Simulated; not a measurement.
`OC(CF)C(F)F` → `COC(F)C(F)F`  (isomerisation)

Gas-phase electronic energies from the program, PBE0-D4/def2-TZVP geometries. CCSD(T)/CBS is the MP2 limit (def2-TZVPP, def2-QZVPP) plus CCSD(T) − MP2 in def2-TZVPP, frozen cores. Functionals use def2-TZVPP. B3LYP here is the variant with VWN-RPA as its local correlation; programs differ in this. Each species was taken in one conformer, which may not be the lowest.

Question: Is it downhill or uphill in electronic energy at CCSD(T)/CBS, and by how much? (Estimate.)

Answer: The calculation gave: Uphill: ΔE = +6.4 kcal/mol.

Question: What do these levels give: PBE-D4, r2SCAN-D4, B3LYP-D4, BHLYP-D4, ωB97X-V, B2PLYP, BLYP, B3LYP, r2SCANh, BHLYP, SCS-MP2/def2-TZVPP, HF/def2-QZVPP? (Estimate.)

Answer: the program gave: PBE-D4 4.8, r2SCAN-D4 4.6, B3LYP-D4 4.6, BHLYP-D4 4.9, ωB97X-V 5.0, B2PLYP 4.9, BLYP 3.6, B3LYP 4.2, r2SCANh 4.8, BHLYP 4.6, SCS-MP2/def2-TZVPP 5.7, HF/def2-QZVPP 3.5 kcal/mol.

Largest T1 diagnostic among the species: 0.012.

From BLYP to BHLYP (50 % exact exchange), in def2-TZVPP and without D4, ΔE moves by +1.0 kcal/mol. Leaving LDA and LC-ωPBE aside and taking each functional with its dispersion term where it has one, the values, not all of them listed here, spread over 1.6 kcal/mol, from BLYP-D4 to PBE-QIDH. In def2-TZVPP, CCSD(T) changes the Hartree–Fock value by +2.1 kcal/mol (the triples alone add −0.0 kcal/mol) and MP2 changes it by +2.8 kcal/mol.

Wall-clock times of runs on species here (12 atoms): BLYP-D4/def2-TZVPP single point (2 runs), 1.1 to 1.4 s each; BHLYP-D4/def2-TZVPP single point (2 runs), 1.6 to 2.2 s each; wB97X-V/def2-TZVPP single point (2 runs), 3.3 to 5 s each; CCSD(T)/def2-TZVPP single point (2 runs), 2.4 to 5.7 min each. They ran on 8 threads of Arm Neoverse V2 or Intel Xeon Platinum 8581C. The hosts were shared with other jobs. The program was a development build.
